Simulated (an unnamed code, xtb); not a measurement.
Ranking isomers of C2H6F2Si

4 gas-phase structures of C2H6F2Si, found in a search over its isomers (lower ones may exist). Each was relaxed with GFN2-xTB; where two conformers were screened, the lower at r2SCAN-D4/def2-SVP is listed:

A. `FCC[SiH2]F`, a singlet
B. `C[C@H](F)[SiH2]F`, a singlet
C. `C[Si](C)(F)F`, a singlet
D. `CC[SiH](F)F`, a singlet

Task: Make a reasoned guess at their ranking by r2SCAN-D4/def2-SVP single-point energy.

Result: Calculated order at r2SCAN-D4/def2-SVP: C (0.0), D (16.0), A (67.3), B (71.0) kcal/mol.

Energies above the lowest of each column, in kcal/mol; the last columns are at B3LYP/6-31G* geometries and were run for some of them only (a dash: not run or not comparable):

| structure | GFN2-xTB | HF/STO-3G | r2SCAN-D4/def2-SVP | B3LYP/6-31G* | CCSD(T)/def2-SVP + ΔMP2/def2-TZVPP |
| --- | --- | --- | --- | --- | --- |
| C | 5.9 | 0.0 | 0.0 | 0.0 | 0.0 |
| D | 0.0 | 15.3 | 16.0 | 15.5 | 15.3 |
| A | 38.2 | 39.5 | 67.3 | 69.0 | 71.4 |
| B | 39.7 | 41.8 | 71.0 | – | – |

CCSD(T)/def2-SVP + ΔMP2/def2-TZVPP puts C lowest of those it was run on; GFN2-xTB picks D. Flexible structures stand in one conformer each, not always the lowest. Frequencies (B3LYP/6-31G*) were run for A, C, D alone. The ΔMP2 step shifts differences by up to 7.2 kcal/mol, which makes them less sure. ΔMP2 is the change of the MP2 energy from the smaller to the larger basis.

Over these structures GFN2-xTB departs from r2SCAN-D4/def2-SVP by 12.6 kcal/mol on average once a common shift is removed. The r2SCAN-D4/def2-SVP energy: about 3.6 s on a shared host (unnamed code, xtb 6.7.1 (Pople sets with spherical d functions)).

Hardware used for the timed runs behind this: one thread of Arm Neoverse V1. The machines were shared, and the unnamed code was a development build.
